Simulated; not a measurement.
The numbers below are computed, except where a source is named.
Neutral tin, 50 electrons, occupied as [Kr] 4d10 5s1.5 5p2.5 (fractional occupations, a model configuration). Level of theory: scalar-relativistic Kohn-Sham, PBE, spin-unpolarised, spherical densities, point nucleus (a radial shooting solver on a logarithmic mesh with Libxc functionals).

Local quantities along the radius. ELF = 1/(1 + alpha^2) is the electron localisation function; alpha = (tau - tau_W)/tau_unif compares the Pauli kinetic energy density with that of the uniform gas. tau is taken from the large components.

r (bohr)	ELF	alpha
0.002827	0.999	0.02616
0.003265	0.999	0.02760
0.003801	0.999	0.02958
0.00439	0.999	0.03202
0.005111	0.999	0.03538
0.005902	0.998	0.03956
0.006817	0.998	0.04508
0.007936	0.997	0.05296
0.009165	0.996	0.06322
0.01067	0.994	0.07850
0.01232	0.990	0.09942
0.01423	0.983	0.1302
0.01657	0.969	0.1798
0.01913	0.940	0.2532
0.02227	0.876	0.3762
0.02572	0.763	0.5577
0.02971	0.598	0.8198
0.03458	0.427	1.158
0.03994	0.332	1.417
0.0465	0.323	1.449
0.0537	0.397	1.233
0.06251	0.538	0.9271
0.07219	0.668	0.7055
0.08338	0.743	0.5882
0.09706	0.751	0.5760
0.1121	0.680	0.6864
0.1305	0.514	0.9719
0.1507	0.357	1.341
0.1741	0.317	1.469
0.2026	0.426	1.161
0.234	0.605	0.8075
0.2724	0.736	0.5989
0.3146	0.768	0.5501
0.3663	0.691	0.6691
0.423	0.454	1.096
0.4885	0.217	1.900
0.5687	0.220	1.881
0.6568	0.474	1.054
0.7646	0.715	0.6319
0.883	0.767	0.5510
1.02	0.725	0.6160
1.187	0.600	0.8169
1.371	0.429	1.154
1.596	0.281	1.600
1.843	0.232	1.817
2.129	0.278	1.613
2.478	0.404	1.214
2.862	0.516	0.9693
3.332	0.544	0.9160
3.848	0.481	1.040
4.48	0.349	1.365
5.174	0.211	1.935
5.975	0.103	2.953
6.956	0.038	5.050
8.033	0.011	9.393
9.352	0.002	21.00
10.8	0.000	53.09

On this mesh the ELF has minima near r = 0.046, 0.17, 0.49, 1.8 bohr, which separate the shells, and maxima near 0.097 (0.75), 0.31 (0.77), 0.88 (0.77), 3.3 (0.54).

The run behind this took 0.15 s on one thread of Arm Neoverse N1. The host was shared with other jobs.
